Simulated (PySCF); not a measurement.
The vertical singlet excitations below were computed for one of the candidates. Computed, not measured: TDDFT CAM-B3LYP/def2-SVPD, vertical, gas phase, core orbitals frozen in the response in PySCF 2.14.0, density-fitted response routines. Geometries: PBE0-D3(BJ)/def2-SVP, one conformer each. Relativistic effects are left out although some hold elements past zinc.

| state | E (eV) | f |
| --- | --- | --- |
| S1 | 5.04 | 0.0025 |
| S2 | 6.82 | 0.024 |
| S3 | 6.99 | 0.0064 |
| S4 | 7.28 | 0.189 |
| S5 | 7.66 | 0.187 |
| S6 | 7.69 | 0.036 |
| S7 | 8.00 | 0.018 |
| S8 | 8.12 | 0.0007 |
| S9 | 8.24 | 0.025 |
| S10 | 8.50 | 0.0052 |

Triplets computed (Tamm–Dancoff): 4.47, 5.25, 6.55, 6.74 eV.

Question: Which structure fits?
A. `C[C@@]1(OC(F)F)CO1`
B. `FC[C@@H]1OC[C@H](F)O1`
C. `N[C](=O)[GeH2][C](F)(F)F`

Answer: C. Its S1, at 5.04 eV, is the lowest among the candidates; the nearest of the others has S1 at 7.67 eV. S1 is HOMO→LUMO (86%). Löwdin shares by element: HOMO oxygen 56%, carbon 16% or more, germanium 12%, nitrogen 6%; LUMO carbon 28% or more, germanium 21%, oxygen 19%, nitrogen 13% (atoms not listed hold the other 18%). At the same level the other candidates give, for their lowest levels:
- `C[C@@]1(OC(F)F)CO1`: 8.34 eV (f 0.007); 8.56 eV (f 0.006); 8.84 eV (f 0.025); 9.02 eV (f 0.046); 9.29 eV (f 0.021); HOMO -10.27, LUMO 1.22 eV
- `FC[C@@H]1OC[C@H](F)O1`: 7.67 eV (f 0.005); 8.27 eV (f 0.017); 8.50 eV (f 0.019); 8.68 eV (f 0.016); 8.90 eV (f 0.006); HOMO -9.53, LUMO 1.14 eV

The values belong to the conformer `[NH2:1][C:2](=[O:3])[GeH2:4][C:5]([F:6])([F:7])[F:8]`: N1–C2–Ge4–C5 -16°, C2–Ge4–C5–F6 47°, H–N1–C2–O3 2°, H–N1–C2–O3 176°.

Timing: 3 timed runs behind this (TDDFT CAM-B3LYP/def2-SVPD; inputs of 12 to 14 atoms) took 49 s to 4.7 min of wall time each, on one thread of Arm Neoverse N1 (where recorded). Some hosts were shared with other jobs.
